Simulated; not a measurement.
Start from `[OH][Al-]1([OH])[O]C(C(F)(F)F)=CC(C(F)(F)F)=[O+]1` and change one atom or group to get `[F][Zn-]1[O]C(C(F)(F)F)=CC(C(F)(F)F)=[O+]1`.

PBE0-D4/def2-TZVP geometries, multiplicity 1. Each molecule was computed in one conformer, which needn't be the lowest.

Scalar relativity is left out up to krypton.

```tsv
property	`[OH][Al-]1([OH])[O]C(C(F)(F)F)=CC(C(F)(F)F)=[O+]1`
LUMO energy (B3LYP/def2-TZVPP) / eV	-3.73
LUMO energy (ωB97M-V/def2-TZVPP) / eV	-1.40
size of the dipole moment (ωB97M-V/def2-TZVPP) / D	2.17
HOMO–LUMO gap (PBE0/def2-TZVPP) / eV	5.19
LUMO energy (PBE0/def2-TZVPP) / eV	-3.52
HOMO energy (B3LYP/def2-TZVPP) / eV	-8.43
```

Task: What does the change do to each property? (Estimate.)

Result: The calculation gave: 
| property | `[F][Zn-]1[O]C(C(F)(F)F)=CC(C(F)(F)F)=[O+]1` | shift |
| --- | --- | --- |
| LUMO energy (B3LYP/def2-TZVPP) / eV | -3.65 | 0.08 |
| LUMO energy (ωB97M-V/def2-TZVPP) / eV | -1.31 | 0.09 |
| size of the dipole moment (ωB97M-V/def2-TZVPP) / D | 3.15 | 0.98 |
| HOMO–LUMO gap (PBE0/def2-TZVPP) / eV | 5.27 | 0.08 |
| LUMO energy (PBE0/def2-TZVPP) / eV | -3.44 | 0.08 |
| HOMO energy (B3LYP/def2-TZVPP) / eV | -8.52 | -0.09 |

Dipoles are sizes alone; their direction can turn.

B3LYP here is the variant with VWN-RPA as its local correlation; programs differ in this.

Wall-clock times of runs on species here (16 to 19 atoms): PBE0-D4/def2-TZVPP single point (2 runs), 2.2 to 3 s each; PBE0-D4/def2-TZVP vibrational analysis, 2.5 min. They ran on one NVIDIA H100 GPU, with 11 threads of AMD EPYC 7R13 (where recorded). Some hosts were shared, so the times are rough. The program was a development build.
